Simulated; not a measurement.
Species: No III. Configuration: [Rn] 5f13.75 7s0.25 (fractional occupations, a model configuration).

Method: Dirac Kohn-Sham, LDA (Slater exchange, Perdew-Wang correlation), spin-unpolarised, spherical densities, finite nucleus; open shells are shared between the two j in proportion to 2j + 1; Fermi nuclear charge, rms radius 5.9 fm (estimated from 0.836 A^(1/3) + 0.57 fm); computed with a radial shooting solver on a logarithmic mesh with Libxc functionals.

Energy parts (eV):
part                       energy
total                  -999779.63
kinetic                1305224.74
electron-nucleus      -2655699.27
Hartree                 366069.05
exchange-correlation    -15374.15

Orbitals (lengths in bohr, moments of r in powers of bohr; <r^-3> diverges for s and p1/2; r(90%) holds 90 % of the orbital's charge):
| orbital | occ. | eigenvalue (eV) | <r^2> | <r^4> | r(90%) | <r^-3> |
|---|---|---|---|---|---|---|
| 1s1/2 | 2 | -149378.5 | 0.0001932 | 1.111e-07 | 0.0218 | - |
| 2s1/2 | 2 | -29073.50 | 0.002792 | 0.00001421 | 0.0765 | - |
| 2p1/2 | 2 | -28196.20 | 0.001867 | 7.790e-06 | 0.0654 | - |
| 2p3/2 | 4 | -21716.98 | 0.003020 | 0.00001799 | 0.0810 | 51730 |
| 3s1/2 | 2 | -7580.081 | 0.01818 | 0.0005052 | 0.186 | - |
| 3p1/2 | 2 | -7165.260 | 0.01610 | 0.0004176 | 0.178 | - |
| 3p3/2 | 4 | -5632.786 | 0.02211 | 0.0007655 | 0.207 | 13440 |
| 3d3/2 | 4 | -4977.545 | 0.01636 | 0.0004710 | 0.184 | 2418 |
| 3d5/2 | 6 | -4687.585 | 0.01792 | 0.0005553 | 0.191 | 1738 |
| 4s1/2 | 2 | -2049.796 | 0.08263 | 0.009771 | 0.387 | - |
| 4p1/2 | 2 | -1854.394 | 0.08116 | 0.009645 | 0.387 | - |
| 4p3/2 | 4 | -1434.453 | 0.1066 | 0.01646 | 0.442 | 3751 |
| 4d3/2 | 4 | -1125.624 | 0.1032 | 0.01626 | 0.442 | 648.3 |
| 4d5/2 | 6 | -1051.950 | 0.1108 | 0.01867 | 0.458 | 451.4 |
| 4f5/2 | 6 | -644.5459 | 0.09906 | 0.01691 | 0.448 | 118.3 |
| 4f7/2 | 8 | -623.8313 | 0.1025 | 0.01805 | 0.455 | 109.0 |
| 5s1/2 | 2 | -486.4047 | 0.3337 | 0.1555 | 0.770 | - |
| 5p1/2 | 2 | -404.1967 | 0.3534 | 0.1773 | 0.797 | - |
| 5p3/2 | 4 | -292.8775 | 0.4655 | 0.3086 | 0.915 | 986.2 |
| 5d3/2 | 4 | -172.5657 | 0.5576 | 0.4668 | 1.02 | 147.1 |
| 5d5/2 | 6 | -156.2401 | 0.6036 | 0.5489 | 1.06 | 100.0 |
| 5f5/2 | 5.89286 | -23.8930 | 1.283 | 3.594 | 1.64 | 14.36 |
| 5f7/2 | 7.85714 | -21.5146 | 1.394 | 4.382 | 1.71 | 12.69 |
| 6s1/2 | 2 | -80.2481 | 1.628 | 3.838 | 1.72 | - |
| 6p1/2 | 2 | -55.5245 | 2.022 | 6.150 | 1.94 | - |
| 6p3/2 | 4 | -38.6188 | 2.978 | 13.53 | 2.36 | 136.3 |
| 6d3/2 | 0 | -14.4505 | 7.107 | 86.56 | 3.79 | 8.454 |
| 6d5/2 | 0 | -13.5531 | 7.937 | 107.2 | 4.00 | 5.377 |
| 6f5/2 | 0 | -4.1407 | 52.94 | 4409 | 10.2 | 0.1122 |
| 6f7/2 | 0 | -4.1213 | 53.75 | 4529 | 10.2 | 0.1190 |
| 7s1/2 | 0.25 | -16.8604 | 10.64 | 164.4 | 4.42 | - |
| 7p1/2 | 0 | -12.1588 | 15.13 | 336.1 | 5.29 | - |
| 7p3/2 | 0 | -10.1496 | 20.46 | 605.2 | 6.13 | 17.98 |

The highest occupied level is 7s1/2 at -16.860 eV. The density falls to 0.001 e/bohr^3 at r = 3.62 bohr.

Cost: the run behind this took 0.23 s (wall time) on one thread (processor not recorded).
